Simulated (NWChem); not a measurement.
System: Al2H2Cl4; SMILES of its parts [Cl][AlH][Cl].[AlH]([Cl])[Cl]

```xyz
8

Al     0.0000     1.2809     0.0000
Al     0.0000    -1.2809     0.0000
H      0.0000     0.0000     1.1660
Cl     1.8449     2.2531     0.0000
Cl    -1.8449     2.2531     0.0000
H      0.0000     0.0000    -1.1660
Cl     1.8449    -2.2531     0.0000
Cl    -1.8449    -2.2531     0.0000
```
Atoms are numbered in this order, from 1.

Program: NWChem. Pople sets run with spherical d functions. Coordinates come from a PBE0/def2-SVP optimisation. B3LYP is NWChem's, with the RPA form of VWN correlation.

For level B3LYP/6-31G*:

| Property | Result |
|---|---|
| highest occupied level (eV) | -9.22 |
| orbital gap (eV) | 7.15 |

Task: What are these values for level CAM-B3LYP/6-31G*?

Result: The highest occupied level (eV) comes out as -10.87 and the orbital gap (eV) is 10.05.
